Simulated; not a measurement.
The numbers below are computed, except where a source is named.
Yb3+, configuration [Kr] 4d10 4f13 5s2 5p5 5f1 (not the ground configuration). Code: a radial shooting solver on a logarithmic mesh with Libxc functionals. Model: Dirac Kohn-Sham, PBE, spin-unpolarised, spherical densities, finite nucleus; open shells fill j = l - 1/2 first; Fermi nuclear charge, rms radius 5.3108 fm.

Radial electron density D(r) = 4 pi r^2 rho(r):

```
   r/bohr * D(r) (the largest magnitude, 126, reaches the edge; | marks zero)
 0.001151 |  *
 0.001339 |   *
 0.001572 |    *
  0.00183 |      *
 0.002147 |        *
  0.00252 |          *
 0.002934 |            *
 0.003443 |               *
 0.004008 |                  *
 0.004703 |                      *
 0.005475 |                          *
 0.006425 |                              *
  0.00754 |                                  *
 0.008778 |                                     *
   0.0103 |                                        *
  0.01199 |                                         *
  0.01407 |                                          *
  0.01638 |                                         *
  0.01923 |                                       *
  0.02256 |                                      *
  0.02627 |                                     *
  0.03082 |                                      *
  0.03588 |                                         *
  0.04211 |                                              *
  0.04902 |                                                   *
  0.05753 |                                                      *
  0.06751 |                                                     *
  0.07859 |                                                 *
  0.09223 |                                            *
   0.1074 |                                         *
    0.126 |                                           *
   0.1467 |                                               *
   0.1721 |                                                 *
    0.202 |                                            *
   0.2352 |                                   *
    0.276 |                          *
   0.3213 |                       *
    0.377 |                         *
   0.4389 |                           *
    0.515 |                          *
   0.6044 |                     *
   0.7036 |              *
   0.8257 |          *
   0.9613 |       *
    1.128 |     *
    1.313 |   *
    1.541 |  *
    1.808 |*
    2.105 |*
    2.471 *
    2.876 *
    3.375 *
    3.929 *
    4.611 *
    5.411 *
      6.3 *
    7.393 *
    8.606 *
     10.1 *
    11.76 *
```

D(r) has 4 maxima, at r = 0.0135, 0.0604, 0.168, 0.457 bohr, and minima at 0.0263, 0.110, 0.324 bohr, inside which lie 2.02, 11.16, 29.79 electrons.

Time and hardware: the calculation behind this took 0.19 s of wall time on one thread (processor not recorded).
